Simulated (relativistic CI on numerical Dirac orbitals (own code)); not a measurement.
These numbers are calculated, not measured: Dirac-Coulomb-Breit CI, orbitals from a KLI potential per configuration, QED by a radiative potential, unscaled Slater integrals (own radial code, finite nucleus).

The strongest absorption lines from the ground level of an ion, among the configurations computed and to levels below about 44500 eV (vacuum wavelength in nm, gf): 0.03406 (0.21), 0.04216 (0.1), 0.04216 (0.12), 0.04260 (0.84), 0.04597 (0.11), 0.04615 (0.37), 0.13803 (0.37), 0.13809 (0.71).

**Question.** Which ion is it?
A. Sg C
B. Fl CX
C. Sg CII
D. Th LXXXVI

**Answer.** C. Sg CII has 5 electrons and the ground level 2s2.2p 2P°_1/2; the strongest line goes to 2s2.3d 2D_3/2. The pattern of lines fixes the number of electrons, and along that sequence the line energies rise steadily with the charge (about as its square where n changes within one kind of shell, about linearly where n is kept but much faster in heavy ions where fine structure, which grows about as Z⁴, sets the gap, and irregularly where shells cross), which fixes Z. Configurations outside the model, such as inner-shell arrays, can give stronger lines. At this charge energies of transitions that change n are usually good to better than 1 %, and those within a shell (Δn = 0) to a few per cent.

LS names give the leading component of a level, which can be under half, so a name can repeat, a term be missing and a line seem to break the LS rules.

Timing: the run behind this needed 1 s of wall time on one thread (processor not recorded).
